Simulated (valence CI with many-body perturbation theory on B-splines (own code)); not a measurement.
# Sensitivity of CI+MBPT for Ts86+

Computed by valence CI with perturbative core correlation (CI+MBPT): three valence electrons over a frozen Dirac-Fock core [Ar] 3d10, radial functions for each j: 6 s, 6 p, 5 d, 3 f, 1 g, with the one-electron correlation potential Σ1, the two-electron term Σ2, the three-electron term Σ3, Breit, model QED; selected CI, second order for the rest, scaled by the run's own slope (own B-spline code, finite nucleus).

The last digits are not significant, and no measured levels were compared; by estimate large intervals hold to a few tenths of a per cent, small ones and those within an open d or f shell to about a per cent. The start configuration was taken from a lighter ion of the sequence.

The reference run has the lowest level (4s^2 4p1/2) J=1/2 and an ionisation energy of 8895.23 eV. Its largest variational space holds 2723 state functions.

Levels are named by their leading jj configuration (3d3/2^4 stands for four electrons in 3d with j = 3/2), which in mixed levels can hold well under half, so a name can repeat and another be missing. Letters in brackets count levels of one name in rising energy.

Changed runs:
A. averaging of valence orbitals over low configurations on → off
B. shift of the energy in Σ1 (hartree) 0 → -132.017
C. Breit term on → off; QED terms on → off
D. scale of Σ1 1 → -1 (bad on purpose)

Excitation energies of the reference run in cm⁻¹, and shifts in cm⁻¹:

```tsv
Level	Reference	A	B	C	D
(4s 4p1/2^2) J=1/2	1784610	-4.3	+755	-11738	+6200
(4s^2 4p3/2) J=3/2	10171500	-1.2	-1554	+111383	-17385
(4s 4p1/2 4p3/2) J=3/2 [a]	11724800	+6.3	-798	+100913	-11176
(4s 4p1/2 4p3/2) J=5/2	11864500	+3.5	-802	+104988	-11193
(4s 4p1/2 4p3/2) J=3/2 [b]	12027600	-3.2	-802	+103861	-11100
(4s 4p1/2 4p3/2) J=1/2	12053100	-2.7	-811	+101819	-11242
(4s^2 4d3/2) J=3/2	12826200	+76	-765	+134119	-8785
(4p1/2^2 4p3/2) J=3/2	13809900	-7.8	-58	+92138	-4956
(4s 4p1/2 4d3/2) J=3/2 [a]	14244800	+71	+5.2	+122310	-2431
(4s 4p1/2 4d3/2) J=5/2	14385600	+76	+0.8	+126661	-2424
(4s^2 4d5/2) J=5/2	14529500	+68	-1595	+154713	-14158
(4s 4p1/2 4d3/2) J=1/2	14584000	+92	-10	+122778	-2493
Ionisation energy (eV)	8895.23	+0.0049	-0.87	+24.71	-5.92
```

Timing: 4 timed runs behind this took 23 to 24 s of wall time each, on one thread of Arm Neoverse V1. The hosts were shared with other jobs, which can slow a run.
